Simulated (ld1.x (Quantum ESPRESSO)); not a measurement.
## Transferability test, TM potential for gadolinium (Gd)

ld1.x (Quantum ESPRESSO) 7.5 input, shortened:

```
&input
   title='Gd', zed=64., rel=1, dft='BP', iswitch=3,
   config='[Xe] 4f7 5d1.5 6s1.5 6p0'
 /
 &inputp
   pseudotype=2, tm=.true., lloc=2,
   nlcc=.true., new_core_ps=.true., rcore=1.15
 /
4
5S  1  0   2.00   0.00  2.40  2.40  0.0
5P  2  1   6.00   0.00  2.55  2.55  0.0
4F  4  3   7.00   0.00  1.45  1.45  0.0
5D  3  2   1.50   0.00  2.50  2.50  0.0
 &test
   configts(1)='4f7 5s2 5p6 5d1.5 6s1.5 6p0'
 /
```

Occupied shells without a wave of their own: 6s. They enter only through the test configuration that unscreens the potential, and ld1.x also counts them in the model core charge.

Energies are relative to the spin-unpolarised reference configuration 4f7 5s2 5p6 5d1.5 6s1.5 6p0; without spin polarisation the order of configurations can differ from experiment.

ld1.x takes every shell without a wave as core, so the model core holds the 6s electrons as well and exchange and correlation see them twice. This cancels in the reference configuration, but the file is broken for other ones, and its errors say nothing about a proper core correction.

```json
{"valence configuration": "4f7 5s2 5p6 5d1 6s2 6p0", "charge": "0", "ΔE all-electron (eV)": "-0.851", "error AE − PS (meV)": "-108"}
{"valence configuration": "4f7 5s2 5p6 5d1 6s1 6p0", "charge": "+1", "ΔE all-electron (eV)": "5.967", "error AE − PS (meV)": "+56"}
{"valence configuration": "4f7 5s2 5p6 5d1 6s0 6p0", "charge": "+2", "ΔE all-electron (eV)": "18.196", "error AE − PS (meV)": "+5.1"}
{"valence configuration": "4f7 5s2 5p6 5d0 6s2 6p1", "charge": "0", "ΔE all-electron (eV)": "1.005", "error AE − PS (meV)": "+110"}
{"valence configuration": "4f8 5s2 5p6 5d1 6s0 6p0", "charge": "+1", "ΔE all-electron (eV)": "3.432", "error AE − PS (meV)": "+86"}
{"valence configuration": "4f6 5s2 5p6 5d1 6s2 6p0", "charge": "+1", "ΔE all-electron (eV)": "15.499", "error AE − PS (meV)": "+132"}
{"valence configuration": "4f8 5s2 5p6 5d0 6s1 6p0", "charge": "+1", "ΔE all-electron (eV)": "1.658", "error AE − PS (meV)": "-43"}
```

Run time: the run behind this needed 1.9 s on one thread (processor not recorded).
